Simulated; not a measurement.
The hassium ion Hs4+, 104 electrons, occupied as [Rn] 5f14 6d4. Method: scalar-relativistic Kohn-Sham, exchange-only r2SCAN, spin-polarised, spherical densities, finite nucleus; open shells are filled with parallel spins first (spin-orbit coupling, left out, can overturn this in heavy ions); meta-GGA in the generalised Kohn-Sham scheme; Fermi nuclear charge, rms radius 5.97 fm (estimated from 0.836 A^(1/3) + 0.57 fm); computed with a radial shooting solver on a logarithmic mesh with Libxc functionals.

Local quantities along the radius. ELF = 1/(1 + alpha^2) is the electron localisation function; alpha = (tau - tau_W)/tau_unif compares the Pauli kinetic energy density with that of the uniform gas (summed over spins); r v_xc is r times the local exchange-correlation potential of spin up (hartree bohr, multiplicative part alone). tau is taken from the large components.

r (bohr)    ELF    alpha    r v_xc
0.001003  1.000  0.01851   -0.2292
0.00136   0.999  0.02392   -0.2695
0.001843  0.999  0.03256   -0.3176
0.002498  0.998  0.04733   -0.3732
0.003385  0.994  0.07489   -0.4356
0.004625  0.982   0.1337   -0.5068
0.006268  0.934   0.2649   -0.5836
0.008495  0.754   0.5715   -0.6169
0.01151   0.439    1.129   -0.5399
0.01573   0.342    1.387   -0.6827
0.02132   0.544   0.9159   -0.8287
0.02889   0.741   0.5913    -1.011
0.03915   0.680   0.6855    -1.081
0.05306   0.386    1.262    -1.015
0.07249   0.467    1.069    -1.235
0.09824   0.697   0.6595    -1.534
0.1331    0.464    1.074    -1.370
0.1804    0.414    1.189    -1.499
0.2465    0.707   0.6432    -1.893
0.3341    0.428    1.155    -1.450
0.4528    0.418    1.179    -1.551
0.6137    0.644   0.7442    -1.820
0.8317    0.474    1.053    -1.530
1.136     0.511   0.9774    -1.487
1.54      0.554   0.8979    -1.382
2.087     0.366    1.316   -0.9494
2.828     0.109    2.859   -0.4782
3.864     0.007    11.76   -0.2536
5.237     0.000    114.9  -0.06978

On this mesh the ELF has minima near r = 0.016, 0.062, 0.16, 0.39, 0.98 bohr, which separate the shells, and maxima near 0.034 (0.75), 0.098 (0.70), 0.25 (0.71), 0.61 (0.64), 1.3 (0.56).

Self-consistent cycle (total energy in hartree, residual of the potential): 1: -42467.86131, 3e+01; 2: -42510.58353, 2e+01; 3: -42520.18729, 2e+00; 4: -42519.96719, 1e+00; 5: -42520.15596, 2e-01; 6: -42520.23412, 5e-02; 7: -42520.23705, 1e-02; 8: -42520.23713, 5e-04; 9: -42520.23716, 9e-05; 10: -42520.23716, 6e-06.

Time and hardware: the run behind this needed 0.41 s of wall time on one thread (processor not recorded).
